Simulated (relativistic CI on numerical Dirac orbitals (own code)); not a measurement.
Computed by Dirac-Coulomb-Breit CI, orbitals from a KLI potential per configuration, model QED, unscaled Slater integrals (own radial code, finite nucleus).

The strongest absorption lines from the ground level of an ion, among the configurations computed and to levels below about 43000 eV (vacuum wavelength in nm, gf): 0.03500 (0.21), 0.04337 (0.11), 0.04338 (0.12), 0.04384 (0.85), 0.04720 (0.11), 0.04739 (0.38), 0.14484 (0.36), 0.14490 (0.7).

Problem. Which ion is it?
A. Ac⁸⁴⁺
B. Db¹⁰²⁺
C. Db¹⁰⁰⁺
D. Db⁹⁸⁺

Solution. C. Db¹⁰⁰⁺ has 5 electrons and the ground level 2s2 2p 2P°_1/2; the strongest line goes to 2s2 3d 2D_3/2. The pattern of lines fixes the number of electrons, and along that sequence the line energies rise steadily with the charge (about as its square where n changes within one kind of shell, about linearly where n is kept but much faster in heavy ions where fine structure, which grows about as Z⁴, sets the gap, and irregularly where shells cross), which fixes Z. Configurations outside the model, such as inner-shell arrays, can give stronger lines. At this charge energies of transitions that change n are usually good to better than 1 %, and those within a shell (Δn = 0) to a few per cent.

LS names give the leading component of a level, which can be under half, so a name can repeat, a term be missing and a line seem to break the LS rules.

Run time: the run behind this took 0.64 s on one thread (processor not recorded).
